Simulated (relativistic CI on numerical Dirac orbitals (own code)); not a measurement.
**Forbidden transitions in Hs53+**

These numbers are calculated, not measured: Dirac-Coulomb-Breit CI, orbitals from a KLI potential per configuration, a model potential for QED, unscaled Slater integrals (own radial code, finite nucleus).

CI space (outside the closed core [Ar] 3d10): 4s2 4p6 4d10 4f9, 4s2 4p6 4d9 4f10, 4s2 4p5 4d10 4f10, 4s2 4p6 4d10 4f7 5s2, 4s 4p6 4d10 4f10, 4p6 4d10 4f11, 4p6 4d10 4f10 5s, 4p6 4d10 4f9 5s2. Levels of other configurations are missing.

```
λ vac (nm)                          Lower                           Upper  Type   A (s⁻¹)  E lower (eV)  E upper (eV)
    30.488   4s2 4p6 4d10 4f9 4F°_9/2 [2]   4s2 4p6 4d10 4f9 4G°_7/2 [27]    M1  1.91e+04        5.1140       45.7809
    31.295  4s2 4p6 4d10 4f9 4I°_15/2 [1]  4s2 4p6 4d10 4f9 4H°_13/2 [17]    M1  9.31e+04        0.0000       39.6179
    31.796  4s2 4p6 4d10 4f9 4G°_11/2 [3]  4s2 4p6 4d10 4f9 2H°_11/2 [28]    M1  2.14e+04        7.2143       46.2079
    34.184  4s2 4p6 4d10 4f9 4G°_11/2 [3]   4s2 4p6 4d10 4f9 2H°_9/2 [23]    M1  2.09e+04        7.2143       43.4843
    34.834   4s2 4p6 4d10 4f9 4F°_9/2 [2]   4s2 4p6 4d10 4f9 2H°_9/2 [19]    M1  2.09e+05        5.1140       40.7065
    35.246   4s2 4p6 4d10 4f9 4F°_9/2 [2]  4s2 4p6 4d10 4f9 2I°_11/2 [18]    M1  2.16e+04        5.1140       40.2904
    35.405  4s2 4p6 4d10 4f9 4I°_15/2 [1]  4s2 4p6 4d10 4f9 4K°_17/2 [12]    M1  8.66e+04        0.0000       35.0186
    37.019  4s2 4p6 4d10 4f9 4G°_11/2 [3]   4s2 4p6 4d10 4f9 2H°_9/2 [19]    M1  8.44e+04        7.2143       40.7065
    37.485  4s2 4p6 4d10 4f9 4G°_11/2 [3]  4s2 4p6 4d10 4f9 2I°_11/2 [18]    M1  2.55e+05        7.2143       40.2904
    37.589   4s2 4p6 4d10 4f9 2P°_3/2 [4]   4s2 4p6 4d10 4f9 4P°_3/2 [22]    M1  2.27e+05        9.4194       42.4032
    38.262  4s2 4p6 4d10 4f9 4G°_11/2 [3]  4s2 4p6 4d10 4f9 4H°_13/2 [17]    M1  1.61e+04        7.2143       39.6179
    40.446  4s2 4p6 4d10 4f9 4I°_15/2 [1]   4s2 4p6 4d10 4f9 6H°_15/2 [8]    M1  3.74e+05        0.0000       30.6543
    41.746   4s2 4p6 4d10 4f9 2D°_5/2 [5]   4s2 4p6 4d10 4f9 4G°_7/2 [27]    M1  1.01e+05       16.0810       45.7809
    42.108  4s2 4p6 4d10 4f9 4I°_15/2 [1]   4s2 4p6 4d10 4f9 6H°_13/2 [7]    M1  4.26e+05        0.0000       29.4440
    42.303   4s2 4p6 4d10 4f9 4F°_9/2 [2]   4s2 4p6 4d10 4f9 6F°_9/2 [11]    M1  1.06e+05        5.1140       34.4229
    43.142   4s2 4p6 4d10 4f9 4F°_9/2 [2]   4s2 4p6 4d10 4f9 4F°_7/2 [10]    M1  4.38e+05        5.1140       33.8525
    43.207   4s2 4p6 4d10 4f9 2D°_5/2 [5]   4s2 4p6 4d10 4f9 2F°_5/2 [26]    M1  3.24e+04       16.0810       44.7761
    44.085   4s2 4p6 4d10 4f9 2P°_3/2 [4]   4s2 4p6 4d10 4f9 4D°_5/2 [16]    M1  2.27e+05        9.4194       37.5436
    44.331   4s2 4p6 4d10 4f9 4F°_9/2 [2]   4s2 4p6 4d10 4f9 6F°_11/2 [9]    M1  1.35e+05        5.1140       33.0816
    45.476   4s2 4p6 4d10 4f9 2P°_3/2 [4]   4s2 4p6 4d10 4f9 4D°_1/2 [15]    M1  3.93e+05        9.4194       36.6828
    45.568  4s2 4p6 4d10 4f9 4G°_11/2 [3]   4s2 4p6 4d10 4f9 6F°_9/2 [11]    M1  3.06e+05        7.2143       34.4229
    46.768   4s2 4p6 4d10 4f9 2F°_7/2 [6]   4s2 4p6 4d10 4f9 4G°_7/2 [27]    M1  8.97e+04       19.2706       45.7809
    47.102   4s2 4p6 4d10 4f9 2D°_5/2 [5]   4s2 4p6 4d10 4f9 4P°_3/2 [22]    M1  1.00e+05       16.0810       42.4032
    47.931  4s2 4p6 4d10 4f9 4G°_11/2 [3]   4s2 4p6 4d10 4f9 6F°_11/2 [9]    M1  6.49e+04        7.2143       33.0816
    48.242   4s2 4p6 4d10 4f9 2D°_5/2 [5]   4s2 4p6 4d10 4f9 4G°_5/2 [20]    M1  2.60e+05       16.0810       41.7812
    50.793   4s2 4p6 4d10 4f9 2F°_7/2 [6]   4s2 4p6 4d10 4f9 2F°_7/2 [24]    M1  3.86e+04       19.2706       43.6803
    55.078   4s2 4p6 4d10 4f9 2F°_7/2 [6]   4s2 4p6 4d10 4f9 4G°_5/2 [20]    M1  6.85e+04       19.2706       41.7812
    55.774  4s2 4p6 4d10 4f9 4G°_11/2 [3]   4s2 4p6 4d10 4f9 6H°_13/2 [7]    M1  3.57e+04        7.2143       29.4440
    67.851   4s2 4p6 4d10 4f9 2F°_7/2 [6]   4s2 4p6 4d10 4f9 4D°_5/2 [16]    M1  3.58e+04       19.2706       37.5436
    81.825   4s2 4p6 4d10 4f9 2F°_7/2 [6]   4s2 4p6 4d10 4f9 6F°_9/2 [11]    M1  1.73e+04       19.2706       34.4229
```

Terms are leading LS components. Brackets give the number of a level in order of energy, since labels repeat. The list gives strong lines, with weight on those to low levels, among the lowest 200 of 2768 levels, so that lines to higher ones, which can be the strongest, are missing. Levels whose partners in the same complex of configurations lie outside the list can be far off, and so can their lines. Rates are taken at the computed energies, electric ones in the length gauge.

At this charge energies of transitions that change n are usually good to better than 1 %, and those within a shell (Δn = 0) to a few per cent.

LS names give the leading component of a level, which can be under half, so a name can repeat, a term be missing and a line seem to break the LS rules.

Run time: the calculation behind this needed 1 s on one thread (processor not recorded).
